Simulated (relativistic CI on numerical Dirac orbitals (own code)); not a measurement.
Energy levels of Ac LVIII

Method of calculation: Dirac-Coulomb-Breit CI, orbitals from a KLI potential per configuration, a model potential for QED, unscaled Slater integrals (own radial code, finite nucleus).

CI space (outside the closed core [Ar] 3d10): 4s2 4p2, 4s 4p3, 4s2 4p 4d, 4p4, 4s2 4d2, 4s2 4p 4f, 4s 4p2 4d, 4s2 4f2, 4s 4p2 4f, 4p2 4d2, 4s2 4d 4f, 4p3 4d, 4s 4p 4d2, 4p2 4f2, 4p3 4f, 4s 4p 4d 4f. Levels of other configurations are missing.

The lowest level is 4s2 4p2 3P_0, with 68 % of that term; Hund's rules for 4s2 4p2 give 3P with J = 0, in agreement.

```csv
No.,Configuration,Term,J,E (eV),%,Landé g,Lifetime (s)
1,4s2 4p2,3P,0,0.000,68,,
2,4s2 4p2,3P,1,253.896,100,1.493,1.00e-08
3,4s2 4p2,1D,2,259.545,65,1.165,1.32e-07
4,4s 4p3(2P°),3P°,2,391.892,47,1.526,2.14e-11
5,4s 4p3(2D°),3D°,1,411.686,31,1.096,5.86e-13
6,4s2 4p 4d,3F°,2,461.182,75,0.755,2.83e-11
7,4s2 4p 4d,3D°,1,487.478,49,0.847,1.50e-13
8,4s2 4p2,3P,2,517.801,65,1.318,2.76e-09
9,4s2 4p 4d,3P°,2,528.029,46,1.289,1.27e-12
10,4s2 4p 4d,3F°,3,529.201,51,1.109,1.74e-12
11,4s2 4p2,1S,0,530.016,68,,2.58e-09
12,4s 4p2(1S)<2S> 4d,3D,1,600.723,45,0.451,9.24e-12
13,4s 4p2(1S)<2S> 4d,3D,2,605.957,30,1.129,9.27e-12
14,4s 4p3(2D°),3D°,2,640.123,49,1.546,1.24e-12
15,4s 4p3(2D°),3D°,3,652.261,97,1.319,1.59e-12
16,4s 4p3(2P°),3P°,0,659.885,95,,8.08e-13
17,4s 4p2(1S)<2S> 4d,3D,3,664.098,35,1.343,1.61e-12
18,4s 4p3(2P°),3P°,1,670.544,44,1.296,4.78e-13
19,4s 4p3(2D°),1D°,2,672.521,70,1.084,3.29e-13
20,4s 4p3(4S°),3S°,1,674.873,37,1.344,2.43e-13
21,4s 4p2(3P)<4P> 4d,3F,2,674.945,27,1.031,1.52e-12
22,4s2 4p 4d,3D°,2,737.466,49,1.051,1.69e-13
23,4s2 4p 4d,3F°,3,739.496,47,1.086,2.43e-13
24,4s2 4p 4d,3P°,0,739.831,95,,2.11e-13
25,4s2 4p 4d,3P°,1,739.835,54,1.104,1.98e-13
26,4s2 4p 4f,3G,3,751.648,72,0.818,2.14e-12
27,4s2 4p 4f,3F,2,759.894,46,0.876,2.10e-12
28,4s2 4p 4f,3D,3,772.876,51,1.196,2.46e-12
29,4s2 4p 4f,3G,4,773.126,42,1.080,3.33e-12
30,4s2 4p 4d,3F°,4,776.544,99,1.243,6.06e-09
31,4s2 4p 4d,3P°,2,783.651,44,1.235,2.26e-12
32,4s2 4p 4d,3D°,3,800.592,61,1.203,6.40e-13
33,4s2 4p 4d,1P°,1,804.668,63,1.070,1.01e-12
34,4p4,3P,2,808.956,58,1.300,3.96e-13
35,4p4,1S,0,819.622,55,,4.16e-13
36,4s 4p2(3P)<4P> 4d,5D,0,841.850,81,,3.83e-12
37,4s 4p2(3P)<4P> 4d,5D,1,842.087,52,1.133,8.62e-12
38,4s 4p2(3P)<4P> 4d,5F,2,842.968,43,1.082,1.75e-12
39,4s 4p2(3P)<4P> 4d,5F,3,846.735,43,1.133,6.81e-12
40,4s 4p2(1D)<2D> 4d,3G,4,858.022,31,1.164,1.53e-11
41,4s 4p2(3P)<2P> 4d,3F,2,867.768,64,0.913,4.28e-13
42,4s 4p2(3P)<4P> 4d,3D,3,872.381,31,1.256,2.27e-13
43,4s 4p2(1D)<2D> 4d,3P,1,873.399,21,1.375,2.32e-13
44,4s 4p2(1D)<2D> 4d,3D,2,874.618,30,1.389,1.87e-13
45,4s 4p2(3P)<2P> 4d,3D,1,876.601,38,1.132,2.54e-13
46,4s 4p2(1D)<2D> 4d,3G,3,877.520,41,0.973,2.72e-13
47,4s 4p2(1D)<2D> 4d,3D,1,893.289,46,0.969,1.35e-13
48,4s 4p2(3P)<4P> 4d,5D,4,893.436,47,1.388,6.61e-11
49,4s 4p2(1S)<2S> 4f,3F°,2,893.721,43,0.636,1.35e-12
50,4s 4p2(1S)<2S> 4f,3F°,3,895.039,29,1.067,1.82e-12
51,4s 4p2(1D)<2D> 4d,3P,0,897.773,73,,1.50e-13
52,4s 4p2(3P)<2P> 4d,3F,2,898.206,33,0.984,1.26e-13
53,4s 4p2(1D)<2D> 4d,3G,5,907.558,60,1.269,3.67e-11
54,4s 4p2(3P)<4P> 4d,3P,2,908.635,36,1.374,1.09e-12
55,4s 4p2(1S)<2S> 4f,3F°,4,911.637,37,1.258,2.76e-12
56,4s 4p2(3P)<4P> 4f,3G°,3,916.290,26,1.006,2.46e-12
57,4s 4p2(3P)<4P> 4d,3F,3,916.379,42,1.255,1.00e-12
58,4s 4p3(2P°),3P°,2,920.849,50,1.450,3.69e-13
59,4s 4p2(1D)<2D> 4d,3D,3,922.561,60,1.299,7.18e-13
60,4s 4p2(3P)<4P> 4d,3P,1,922.921,39,1.157,8.45e-13
61,4s 4p2(1D)<2D> 4d,1G,4,925.282,42,1.152,1.29e-12
62,4s 4p2(1D)<2D> 4d,1D,2,926.021,34,1.109,8.61e-13
63,4s 4p2(3P)<2P> 4d,3D,3,932.216,42,1.234,3.19e-13
64,4s 4p2(3P)<2P> 4d,3F,4,934.182,54,1.167,4.51e-13
65,4s 4p2(3P)<4P> 4d,3D,1,935.254,40,0.908,6.09e-13
66,4s 4p3(2P°),1P°,1,941.947,36,1.187,1.68e-13
67,4s 4p2(1D)<2D> 4d,3S,1,943.506,29,1.350,5.16e-13
68,4s 4p2(3P)<4P> 4d,3P,0,944.426,48,,5.94e-13
69,4s 4p2(1D)<2D> 4d,3D,2,945.171,44,1.160,3.60e-13
70,4s 4p2(1D)<2D> 4d,1F,3,947.190,43,1.064,3.16e-13
```

Energies count from the lowest computed level; ° marks odd parity; lifetimes are radiative, by E1, M1, E2, M2 decay to levels of this space only. Percentages are summed over parent terms; the parents shown are those of the largest component, closed shells are left out there, and <> holds an intermediate term.

The mean weight of the leading LS term, summed over parents, in these 70 levels is 51 %, and that of the leading jj configuration (from the same eigenvectors) 95 %, so jj coupling describes them better and the LS labels are nominal.

At this charge energies of transitions that change n are usually good to better than 1 %, and those within a shell (Δn = 0) to a few per cent.

LS names give the leading component of a level, which can be under half, so a name can repeat, a term be missing and a line seem to break the LS rules.

The run behind this took 1.4 s on one thread (processor not recorded).
